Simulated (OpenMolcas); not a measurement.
## Cm4+ in a point-charge field

Cm4+ among 8 point charges of -0.5 e arranged as a cube (Oh), 2.88 Å from the ion.
```
   1.6628    1.6628    1.6628  -0.50
   1.6628    1.6628   -1.6628  -0.50
   1.6628   -1.6628    1.6628  -0.50
   1.6628   -1.6628   -1.6628  -0.50
  -1.6628    1.6628    1.6628  -0.50
  -1.6628    1.6628   -1.6628  -0.50
  -1.6628   -1.6628    1.6628  -0.50
  -1.6628   -1.6628   -1.6628  -0.50
```

```
Program             : OpenMolcas 26.06
Method              : CASSCF
Basis               : ANO-RCC-VDZP [8s7p5d3f1g]
Scalar Hamiltonian  : DKH2, point nucleus
Active space        : 6 electrons in 7 orbitals (5f)
State averaging     : 2S+1 = 7 even, 7 roots; 2S+1 = 5 even, 105 roots kept (CI in the orbitals of an earlier block, 91 in the spin-orbit step); 2S+1 = 3 even, 141 roots kept (CI in the orbitals of an earlier block, 72 in the spin-orbit step); 2S+1 = 1 even, 26 roots kept (CI in the orbitals of an earlier block, 0 in the spin-orbit step)
Spin-orbit coupling : RASSI with atomic mean-field integrals over the reference wave functions
```

The lowest spin-free states (labels of O, the rotations of Oh), above the lowest:

| State | Degeneracy | E (cm-1) | Free-ion L (%) |
| --- | --- | --- | --- |
| 7A2 | 1 | 0.0 | F (100) |
| 7T2 | 3 | 106.6 | F (100) |
| 7T1 | 3 | 151.3 | F (100) |
| 5E | 2 | 20171 | D (100) |
| 5T2 | 3 | 20202 | D (100) |
| 5A1 | 1 | 22545 | L (100) |
| 5T1 | 3 | 22546 | L (100) |
| 5E | 2 | 22547 | L (100) |
| 5T2 | 3 | 22631 | L (100) |
| 5T1 | 3 | 22645 | L (100) |
| 5E | 2 | 22672 | L (100) |
| 5T2 | 3 | 22677 | L (100) |
| 5T2 | 3 | 23746 | G (100) |
| 5E | 2 | 23778 | G (100) |
| 5T1 | 3 | 23798 | G (100) |
| 5A1 | 1 | 23826 | G (100) |
| 5T1 | 3 | 27015 | H (100) |
| 5E | 2 | 27024 | H (100) |
| 5T2 | 3 | 27099 | H (100) |
| 5T1 | 3 | 27110 | H (100) |

The lowest levels with spin-orbit coupling:

| E (cm-1) | Degeneracy | Label | 2S+1 | J | |mJ| (%) |
| --- | --- | --- | --- | --- | --- |
| 0.0 | 1 | A1 | 7 (56 %) | 0.00 | 0 (100) |
| 2790 | 3 | T1 | 7 (68 %) | 1.00 | 1 (67) |
| 6342 | 3 | T2 | 7 (83 %) | 2.00 | 1 (67) |
| 6393 | 2 | E | 7 (83 %) | 2.00 | 2 (50) |
| 9451 | 3 | T2 | 7 (89 %) | 3.00 | 1 (42) |
| 9492 | 3 | T1 | 7 (90 %) | 3.00 | 3 (42) |
| 9515 | 1 | A2 | 7 (90 %) | 3.00 | 2 (100) |
| 12016 | 1 | A1 | 7 (90 %) | 4.00 | 0 (58) |
| 12018 | 3 | T2 | 7 (89 %) | 4.00 | 3 (58) |
| 12043 | 3 | T1 | 7 (90 %) | 4.00 | 1 (58) |
| 12063 | 2 | E | 7 (90 %) | 4.00 | 2 (50) |
| 14197 | 3 | T1 | 7 (85 %) | 5.00 | 5 (35) |
| 14198 | 3 | T2 | 7 (85 %) | 5.00 | 2 (33) |
| 14235 | 2 | E | 7 (85 %) | 5.00 | 2 (50) |
| 14238 | 3 | T1 | 7 (85 %) | 5.00 | 3 (55) |
| 15740 | 1 | A1 | 7 (76 %) | 6.00 | 4 (87) |
| 15741 | 3 | T1 | 7 (76 %) | 6.00 | 4 (33) |
| 15742 | 3 | T2 | 7 (76 %) | 6.00 | 5 (41) |
| 15761 | 1 | A2 | 7 (76 %) | 6.00 | 2 (69) |
| 15764 | 3 | T2 | 7 (76 %) | 6.00 | 1 (53) |

Powder χT (cm3 K/mol): 0.00112 at 2 K, 0.00561 at 10 K, 0.028 at 50 K, 0.0561 at 100 K, 0.112 at 200 K, 0.168 at 300 K. The effective moment at 300 K is 2.828 √(χT) = 1.16 μB.

Hund's rules give f6 a J = 0 ground level with no moment of its own; the computed χT of 0.168 cm3 K/mol at 300 K comes from higher levels.

High states are left out of the spin-orbit mixing, so the order of close 5f levels may be wrong. Point charges carry no covalency, so the field is a model and not that of real ligands. A group larger than the point group allows holds several states that coincide in this model. The first state left out of the spin-orbit step lies near 40000 cm-1 above the lowest spin-free state of the reference (among the parities and spins computed), and the lists stop at four fifths of that energy or lower. No measured value stands beside these numbers.

The RASSCF and RASSI steps took 2.9 min on 1 thread of Intel(R) Xeon(R) Platinum 8375C CPU @ 2.90GHz (Ice Lake), on a shared host; the integral step is not counted.
